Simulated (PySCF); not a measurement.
The same groups moved round the core (butadiene amino+boryl). Gas-phase values, no solvent. One relaxed conformer stands for each flexible species; it need not be the lowest. Strings in code marks are SMILES.

Computed with PySCF with PBE-D3(BJ)/def2-TZVP // PBE0-D4/def2-TZVP. All candidates: neutral, multiplicity 1. Excitations are Tamm–Dancoff values on a coarser integration grid. The basis has no diffuse functions, so Rydberg states are missing or too high.

```
Item                                           Result
-------------------------------------------  --------
HOMO                                         -5.01 eV
brightest of the four lowest singlets (TDA)   3.40 eV
T1 excitation (TDA)                           1.65 eV
```

Problem. Say which member has these values.
A) `B/C(C=C)=C\N`
B) `B/C(N)=C/C=C`
C) `B/C=C/C=C/N`
D) `B/C(C=C)=C/N`

Solution. B, `B/C(N)=C/C=C`. The others give `B/C=C/C=C/N`: -5.13 eV, 4.57 eV, 2.41 eV; `B/C(C=C)=C\N`: -4.88 eV, 5.15 eV, 2.20 eV; `B/C(C=C)=C/N`: -5.16 eV, 5.16 eV, 2.87 eV
